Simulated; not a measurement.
Species: No. Configuration: [Xe] 4f14 5d10 5f14 6s1.5 6p6 7s2 6d0.5 (fractional occupations, a model configuration).

Calculated with a radial shooting solver on a logarithmic mesh with Libxc functionals: scalar-relativistic Kohn-Sham, RPBE, spin-unpolarised, spherical densities, finite nucleus; Fermi nuclear charge, rms radius 5.9 fm (estimated from 0.836 A^(1/3) + 0.57 fm).

Energy parts (Ry):
| part | energy |
|---|---|
| total | -73082.8515 |
| kinetic | 90314.3522 |
| electron-nucleus | -189053.5223 |
| Hartree | 26801.1071 |
| exchange-correlation | -1144.7885 |

Orbitals (lengths in bohr, moments of r in powers of bohr):
| orbital | occ. | eigenvalue (Ry) | <r^4> |
|---|---|---|---|
| 1s | 2 | -11020.76 | 1.106e-07 |
| 2s | 2 | -2147.376 | 0.00001431 |
| 2p | 6 | -1709.450 | 0.00001473 |
| 3s | 2 | -559.3317 | 0.0005037 |
| 3p | 6 | -440.5252 | 0.0006587 |
| 3d | 10 | -353.5330 | 0.0005177 |
| 4s | 2 | -150.5931 | 0.009676 |
| 4p | 6 | -111.9605 | 0.01430 |
| 4d | 10 | -78.79846 | 0.01750 |
| 4f | 14 | -45.69531 | 0.01737 |
| 5s | 2 | -34.87852 | 0.1544 |
| 5p | 6 | -22.42717 | 0.2665 |
| 5d | 10 | -10.97451 | 0.5088 |
| 5f | 14 | -0.61406 | 4.251 |
| 6s | 1.5 | -4.85811 | 3.785 |
| 6p | 6 | -2.03348 | 11.36 |
| 6d | 0.5 | -0.06504 | 1044 |
| 7s | 2 | -0.34008 | 379.1 |
| 7p | 0 | -0.07712 | 3825 |

The highest occupied level is 6d at -0.885 eV. The configuration is held as typed, so some empty levels lie below it. The electron density at the nucleus is 1.638e+07 e/bohr^3 (large components only). The density falls to 0.001 e/bohr^3 at r = 5.01 bohr. Summed over all electrons, <r^2> = 90.37 bohr^2, which gives a Langevin (diamagnetic) susceptibility term of -71.6 x 10^-6 cm^3/mol.

The calculation behind this took 0.29 s (wall time) on one thread of Arm Neoverse N1. The host was shared with other jobs, which can slow a run.
